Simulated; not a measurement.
Isolated molecules relaxed with PBE0-D4/def2-TZVP; ΔE leaves out vibrations. CBS: MP2 limit from def2 TZ/QZ plus the TZ coupled-cluster correction, frozen cores. This one scheme is used for every species. DFT in def2-TZVPP. B3LYP here is the variant with VWN-RPA as its local correlation; programs differ in this. Each species was taken in one conformer, which may not be the lowest.

Consider the substitution at a C–O bond: `C=CCOC(C)=O` + `OB(O)O` → `C=CCOB(O)O` + acetic acid.

(1) Is it downhill or uphill in electronic energy at CCSD(T)/CBS, and by how much? (Estimate.)

(2) What do these levels give: PBE0-D4, B3LYP-D4, ωB97X-V, PBE, PBE0, MP2/def2-TZVPP, SCS-MP2/def2-TZVPP, MP2/def2-QZVPP, SCS-MP2/def2-QZVPP, HF/CBS(def2), MP2/CBS(def2), CCSD/CBS(def2)? (Best estimate.)

Largest T1 diagnostic among the species: 0.015.

Results:

(1) The calculation gave: Uphill: ΔE = +0.13 eV.

(2) The program gave: PBE0-D4 0.10, B3LYP-D4 0.11, ωB97X-V 0.11, PBE 0.09, PBE0 0.09, MP2/def2-TZVPP 0.15, SCS-MP2/def2-TZVPP 0.13, MP2/def2-QZVPP 0.15, SCS-MP2/def2-QZVPP 0.13, HF/CBS(def2) 0.07, MP2/CBS(def2) 0.15, CCSD/CBS(def2) 0.12 eV.

In def2-TZVPP, CCSD(T) changes the Hartree–Fock value by +0.06 eV (the triples alone add +0.02 eV) and MP2 changes it by +0.08 eV.

Wall-clock times of runs on species here (7 to 15 atoms): PBE0-D4/def2-TZVPP single point (4 runs), 1.1 to 2.1 s each on 2 threads, plus one NVIDIA H100 GPU for 2 of the runs; PBE0-D4/def2-TZVP vibrational analysis, 43 s on 2 threads. The processor was AMD EPYC 7R13 (where recorded). Some hosts and some GPUs were shared, so the times are rough. The program was a development build.
